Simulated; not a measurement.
The thorium ion Th+, 89 electrons, occupied as [Rn] 6d1 7s2. Method: Dirac Kohn-Sham, PBEsol, spin-unpolarised, spherical densities, point nucleus; open shells are shared between the two j in proportion to 2j + 1; computed with a radial shooting solver on a logarithmic mesh with Libxc functionals.

Unscreened Slater integrals over Kohn-Sham orbitals (cm^-1). Large and small components are both included. Empty in this configuration: 7p1/2.

integral,value
"F0(6d5/2,6d5/2)",68257
"F2(6d5/2,6d5/2)",36167
"F4(6d5/2,6d5/2)",24091
"F0(6d5/2,6d3/2)",69599
"F2(6d5/2,6d3/2)",36831
"G2(6d5/2,6d3/2)",36761
"G4(6d5/2,6d3/2)",24499
"F0(6d5/2,7s1/2)",58616
"G2(6d5/2,7s1/2)",22572
"F0(6d5/2,6p3/2)",79634
"F2(6d5/2,6p3/2)",37644
"G1(6d5/2,6p3/2)",40778
"G3(6d5/2,6p3/2)",25588
"F0(6d5/2,7p1/2)",51481
"G3(6d5/2,7p1/2)",12333
"F0(6d3/2,6d3/2)",71041
"F2(6d3/2,6d3/2)",37650
"F0(6d3/2,7s1/2)",59328
"G2(6d3/2,7s1/2)",21225
"F0(6d3/2,6p3/2)",82004
"F2(6d3/2,6p3/2)",39793
"G1(6d3/2,6p3/2)",44889
"G3(6d3/2,6p3/2)",28090
"F0(6d3/2,7p1/2)",51930
"G1(6d3/2,7p1/2)",15524
"F0(7s1/2,7s1/2)",53298
"F0(7s1/2,6p3/2)",64210
"G1(7s1/2,6p3/2)",7716.5
"F0(7s1/2,7p1/2)",48168
"G1(7s1/2,7p1/2)",31364
"F0(6p3/2,6p3/2)",102440
"F2(6p3/2,6p3/2)",56055
"F0(6p3/2,7p1/2)",54998
"G2(6p3/2,7p1/2)",3869.4
"F0(7p1/2,7p1/2)",44561

The calculation behind this needed 0.23 s of wall time on one thread of Arm Neoverse V2. The host was shared with other jobs, which can slow a run.
